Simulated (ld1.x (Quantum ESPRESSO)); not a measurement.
Pseudopotential generation for aluminium (Al): RRKJ, PBE, scalar-relativistic.

aluminium, norm-conserving RRKJ (Kleinman–Bylander form), made with ld1.x (Quantum ESPRESSO) 7.5 (PBE, scalar-relativistic). Core [Ne], reference 3s2 3p1. Waves: 3s (bound): rc 1.65 bohr; 3p (bound): rc 2.15 bohr. Local part: all-electron potential smoothed inside 1.35 bohr (lloc = -1). Core correction: none.

All-electron outer shells of the reference configuration (PBE, scalar-relativistic, ld1.x):

```
shell  level (eV)  outermost node (bohr)  outermost maximum (bohr)
   2s     -108.17                   0.16                      0.50
   2p      -69.64                      –                      0.43
   3s       -7.75                   0.80                      2.09
   3p       -2.71                   0.82                      2.64
```

Question: Does the generator finish with these settings?

Answer: No. ld1.x (Quantum ESPRESSO) 7.5 stopped with "compute_chi: n is too large": the Bessel-function wave could not be built (negative determinant in compute_phi), and the routine for χ then failed on it.

Run time: the run behind this lasted 0.06 s of wall time on one thread (processor not recorded).
